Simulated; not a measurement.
Consider the ligand exchange at the Si–C bond: `[SiH3]CC1[SiH2][SiH2]1` + `N=CO` → `O/C=N/[SiH3]` + `CC1[SiH2][SiH2]1`.

Calculated with an electronic-structure code (gas phase, PBE0-D4/def2-TZVP geometries, no zero-point term in ΔE). CBS: MP2 limit from def2 TZ/QZ plus the TZ coupled-cluster correction, frozen cores. This one scheme is used for every species. DFT in def2-TZVPP. Each species was taken in one conformer, which may not be the lowest.

Question: Is it downhill or uphill in electronic energy at CCSD(T)/CBS, and by how much? (Best estimate.)

Answer: the program gave: Downhill: ΔE = -52.3 kJ/mol.

Question: What do these levels give: r2SCAN-D4, ωB97X-V, ωB97M-V, B2PLYP, PBE, HF/CBS(def2)? (Estimate.)

Answer: The calculation gave: r2SCAN-D4 -55.5, ωB97X-V -53.9, ωB97M-V -53.2, B2PLYP -60.5, PBE -52.5, HF/CBS(def2) -71.2 kJ/mol.

Largest T1 diagnostic among the species: 0.014.

In def2-TZVPP, CCSD(T) changes the Hartree–Fock value by +18.1 kJ/mol (the triples alone add +1.7 kJ/mol) and MP2 changes it by +15.1 kJ/mol. The D4 term adds +6.7 kJ/mol with B3LYP and +4.0 kJ/mol with PBE0; it sums over pairs of atoms, weighted by their polarisabilities, and B3LYP, whose exchange is more repulsive, gets the larger term.

B3LYP here is the variant with VWN-RPA as its local correlation; programs differ in this.

Wall times of runs on species here (6 to 15 atoms): PBE0-D4/def2-TZVPP single point (4 runs), 0.85 to 3.6 s each on 2 to 4 threads, plus one NVIDIA H100 GPU for one of the runs; PBE0-D4/def2-TZVP vibrational analysis (2 runs), 23 s to 2.1 min each on 2 threads. They ran on various AMD EPYC and Arm Neoverse processors. The hosts and some GPUs were shared, so the times are rough. The program was a development build.
